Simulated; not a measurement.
Problem. These are the eigenvalues of the occupied orbitals of an atom or ion with whole-number occupations (hartree). Calculated with a radial shooting solver on a logarithmic mesh with Libxc functionals: Dirac Kohn-Sham, LB94 model potential, spin-unpolarised, spherical densities, finite nucleus; Fermi nuclear charge, rms radius of each element as measured or else 0.836 A^(1/3) + 0.57 fm.

| orbital | eigenvalue |
|---|---|
| 1s1/2 | -3954.400 |
| 2s1/2 | -998.4262 |

Which element is it, and in what charge state? The configuration may be excited. Open shells, if any, fill j = l - 1/2 first.

Solution. Z = 85, astatine, charge +82: At82+ in [He] 2s1. The 1s level, -3954.4 hartree, gives Z - s = 88.9 by -(Z - s)^2/2, which with screening and relativity narrows Z to a few neighbours, and the depths must fix Z and the occupations together.

Run time: the run behind this took 0.06 s on one thread (processor not recorded).
